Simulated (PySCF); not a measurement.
This script is equivalent to a calculation on Cf⁸⁸⁺ (californium, charge +88).

```python
from pyscf import gto, scf, dft, mp, cc
mol = gto.M(atom="Cf 0 0 0", charge=88, spin=0, symmetry="D2h",
            basis=gto.etbs([(0, 17, 80, 2.2), (1, 10, 100, 2.2), (2, 5, 400, 2.4), (3, 5, 590, 2.4), (4, 4, 890, 2.4)]))
mf = scf.UHF(mol)
mf.irrep_nelec = {'Ag': (2, 2), 'B1u': (1, 1), 'B2u': (1, 1), 'B3u': (1, 1)}
mf.kernel()
```

Question: What total energy does it give?

Answer: -18363.97818 hartree (calculated).

Question: Which occupied shell lies highest, and where?

Answer: 2p, at -28424.4 eV.

A non-relativistic calculation at this Z misses sizeable relativistic shifts. Spin-orbit coupling, which splits the p, d and f shells strongly at this Z, is absent.
